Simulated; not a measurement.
Results of a calculation; reference values are marked as such.
Q: Coherent X-ray form factor from a spherical all-electron density. Code: a radial shooting solver on a logarithmic mesh with Libxc functionals. Model: Dirac Kohn-Sham, PBE, spin-unpolarised, spherical densities, finite nucleus; Fermi nuclear charge, rms radius of each element as measured or else 0.836 A^(1/3) + 0.57 fm.

| sin(theta)/lambda (1/angstrom) | f0 (electrons) |
|---|---|
| 0.05 | 91.243 |
| 0.1 | 87.207 |
| 0.15 | 82.588 |
| 0.2 | 78.004 |
| 0.25 | 73.587 |
| 0.3 | 69.424 |
| 0.4 | 62.086 |
| 0.5 | 55.989 |
| 0.6 | 50.809 |
| 0.8 | 42.393 |
| 1 | 35.954 |
| 1.25 | 29.743 |
| 1.5 | 24.812 |
| 2 | 18.031 |

The species is in the configuration that NIST lists as its ground one. Which atom or ion scatters so?

A: Neutral neptunium, [Rn] 5f4 6d1 7s2. Extrapolating in s^2 from the first two rows gives f0(0) = 92.6, near the electron count 93; among species with that count, the fall with angle is slower the higher Z, and the table is that of Z = 93; from so few rows the species is fixed only to a neighbour or two.

Timing: the calculation behind this took 2.9 s on one thread (processor not recorded).
